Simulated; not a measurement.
C2H6SZn can be A, `CS[CH2][ZnH]`, or B, `C[S][Zn][CH3]`.

Program: an electronic-structure code. Geometries: PBE0-D4/def2-TZVP. ΔE: electronic, gas phase. CCSD(T)/CBS is the MP2 limit (def2-TZVPP, def2-QZVPP) plus CCSD(T) − MP2 in def2-TZVPP, frozen cores. DFT in def2-TZVPP. B3LYP here is the variant with VWN-RPA as its local correlation; programs differ in this. Scalar relativity is left out up to krypton. One conformer a species, not always the lowest.

Question: Which isomer does CCSD(T)/CBS put lower? Give the gap. (Estimate.)

Answer: Computed: B, by 33.5 kcal/mol.

Question: Give E(B) − E(A) in kcal/mol with r2SCAN-D4, BLYP-D4, ωB97M-V, HF/def2-TZVPP, CCSD/def2-TZVPP, B3LYP, PBE-D4. (An estimate is asked.)

Answer: The calculation gave: r2SCAN-D4 -32.6, BLYP-D4 -31.1, ωB97M-V -32.0, HF/def2-TZVPP -35.4, CCSD/def2-TZVPP -32.8, B3LYP -33.7, PBE-D4 -31.2. None reverses the order clearly.

Largest T1 diagnostic: 0.014.

From PBE to PBE0 (25 % exact exchange), in def2-TZVPP and without D4, E(B) − E(A) moves by −0.8 kcal/mol. The D4 term adds +1.6 kcal/mol with B3LYP and +0.8 kcal/mol with PBE0; it sums over pairs of atoms, weighted by their polarisabilities, and B3LYP, whose exchange is more repulsive, gets the larger term.

Wall-clock times of runs on species here (10 atoms): BLYP-D4/def2-TZVPP single point (2 runs), 1.3 to 1.9 s each; PBE0-D4/def2-TZVP vibrational analysis (2 runs), 92 s to 2.2 min each. They ran on 4 threads of Arm Neoverse V2 (where recorded). Some hosts were shared with other jobs. The program was a development build.
